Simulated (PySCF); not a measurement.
Species: `C1CC1[Si@]1(O)C=CO1`. The columns A, B, C and D hold Mulliken, IAO, Hirshfeld and ESP-fitted charges (e) of one PBE0/pcSseg-1 density (PySCF), in a shuffled order. Coordinates in Å (GFN2-xTB); the density's dipole moment is (-0.25, -0.71, -0.12) D.

```tsv
atom	x	y	z	A	B	C	D
O1	-0.303	-0.118	-1.911	-0.287	-0.771	-0.540	-0.671
Si2	0.564	-0.073	-0.540	+0.493	+1.439	+1.243	+1.095
C3	-0.616	0.309	0.854	-0.134	-0.451	-0.561	-0.392
C4	-1.914	1.010	0.558	-0.083	-0.276	-0.192	-0.252
C5	-1.922	-0.433	0.926	-0.083	-0.278	-0.209	-0.288
C6	2.075	-1.182	-0.271	-0.214	-0.575	-0.507	-0.831
C7	2.793	-0.072	-0.421	+0.032	+0.087	+0.181	+0.239
O8	1.923	0.965	-0.684	-0.259	-0.651	-0.570	-0.543
H9	0.132	-0.067	-2.760	+0.189	+0.378	+0.260	+0.438
H10	-0.160	0.545	1.807	+0.051	+0.164	+0.155	+0.196
H11	-2.276	1.729	1.277	+0.051	+0.152	+0.133	+0.155
H12	-2.122	1.270	-0.467	+0.045	+0.155	+0.143	+0.129
H13	-2.136	-1.151	0.151	+0.047	+0.149	+0.139	+0.145
H14	-2.291	-0.716	1.900	+0.051	+0.152	+0.134	+0.160
H15	2.404	-2.174	-0.037	+0.037	+0.161	+0.086	+0.272
H16	3.842	0.165	-0.392	+0.067	+0.164	+0.107	+0.147
```

Problem. Which column most likely holds the ESP-fitted charges?

Solution. D. Σ q r misses the density's dipole by 0.06 D (D), 0.55 D (A), 1.01 D (C), 1.13 D (B). Charges fitted to the outside potential are the only set here that is tied to the molecule's multipoles.

Problem. And the Hirshfeld charges?

Solution. A. The mean sizes are 0.133 e (A), 0.322 e (C), 0.372 e (D), 0.375 e (B), and Hirshfeld charges are commonly the smallest of these schemes.

As computed, A = Hirshfeld, B = IAO, C = Mulliken, D = ESP-fitted. Hydrogens on carbon: Hirshfeld +0.04 to +0.07, IAO +0.15 to +0.16, Mulliken +0.09 to +0.15, ESP-fitted +0.13 to +0.27 e.

The IAO scheme projects the occupied orbitals on a minimal set of polarised atomic orbitals and counts the electrons in each atom's part of it. The Hirshfeld scheme divides the density at each point in proportion to the densities of the neutral, spherically averaged free atoms.

Isolated species at its GFN2-xTB geometry (one conformer only).

Conformer computed: `[OH:1][Si@@:2]1([CH:3]2[CH2:4][CH2:5]2)[CH:6]=[CH:7][O:8]1`: O1–Si2–C3–C4 -23°, H–O1–Si2–C3 164°.

The PBE0/pcSseg-1 NMR shielding run behind this (16 atoms in its input) took 52 s of wall time on one thread of Arm Neoverse N1, with a peak memory of 0.83 GiB. The host was shared, so the time is rough.
